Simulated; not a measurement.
Input (B3LYP/def2-TZVPD):

Input:
```yaml
crystal:
  periodic: [false, false, false]
  atoms:
    - {symbol: Ga, position_ang: [-0.00000000, -0.00000000, -0.79294171]}
    - {symbol: Cl, position_ang: [0.00000000, 0.00000000, 1.44595253]}
basis:
  gaussian:
    orbitals: def2-TZVPD
hamiltonian:
  xc: {name: B3LYP}
magnetization: {spin_polarized: true, initial_magnetization: 2}
```

Output:

```
WARN dft: RAYON_NUM_THREADS=1 ignored (pool sized by the plan → 1); use --threads N
Functional definition: B3LYP
integrals: 0.03 GiB planned
715 factors; their error is unknown
mean field: 0.45 GiB planned
mean field evaluation 1: about -64899.9458 eV, gradient 1.7e1 eV
mean field evaluation 2: about -64898.2012 eV, gradient 2.8e1 eV
mean field evaluation 4: about -64900.8496 eV, gradient 9.1e-1 eV
mean field evaluation 8: about -64901.0087 eV, gradient 2.2e-2 eV
mean field evaluation 16: about -64900.9567 eV, gradient 2.2e0 eV
mean field -64901.00868917 eV, -2385.0680778434 hartree, gradient 4.3e-5 eV, S^2 2.003500; 1 other end points of the search recorded, 0 dependent functions left out
reference -64901.00889172 eV, -2385.0680852869 hartree; 25, 23 occupied and 75, 77 virtual orbitals, 715 factors
Total energy: -64901.00889172 eV, -2385.0680852869 hartree
```
